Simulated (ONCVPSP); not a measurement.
## Configuration tests for scandium (Sc) (ONCV)

* Element: scandium
* Generator: ONCVPSP 4.0.1
* Type: optimised norm-conserving Vanderbilt (ONCV)
* Functional: PBE
* Relativity: scalar-relativistic
* Frozen core: [Ne]
* Valence charge: 11
* Reference configuration: 3s2 3p6 3d1 4s2
* Partial waves: 3s+4s: rc 2.00 bohr, ncon 4, nbas 7, qcut 4.6 1/bohr, 2 projectors; 3p: rc 1.85 bohr, ncon 4, nbas 7, qcut 8.5 1/bohr, 3 projectors, debl 2.6 Ha; 3d: rc 2.50 bohr, ncon 3, nbas 8, qcut 5.6 1/bohr, 2 projectors, debl 1.6 Ha
* Local potential: polynomial inside 1.20 bohr (lpopt 1, dvloc0 1 Ha)
* Core correction: Teter function, fcfact 6, rcfact 1.7

Energies are relative to the spin-unpolarised reference configuration 3s2 3p6 3d1 4s2; without spin polarisation the order of configurations can differ from experiment. Not all tests gave a result: 1 of 4 tests not solved or not reliable.

| valence configuration | charge | ΔE all-electron (eV) | error AE − PS (meV) |
| --- | --- | --- | --- |
| 3s2 3p6 3d1 4s1 | +1 | 6.897 | -1.3 |
| 3s2 3p6 3d1 4s0 | +2 | 19.665 | -13 |
| 3s1 3p6 3d1 4s2 | +1 | 61.972 | -531 |

Levels in the configuration 3s2 3p6 3d1 4s0:

```tsv
level	all-electron (eV)	pseudo (eV)
3s	-70.402	-70.575
3p	-48.951	-49.061
3d	-17.912	-17.956
```

Timing: the ONCVPSP run behind this took 3.4 s of wall time on one thread (processor not recorded).
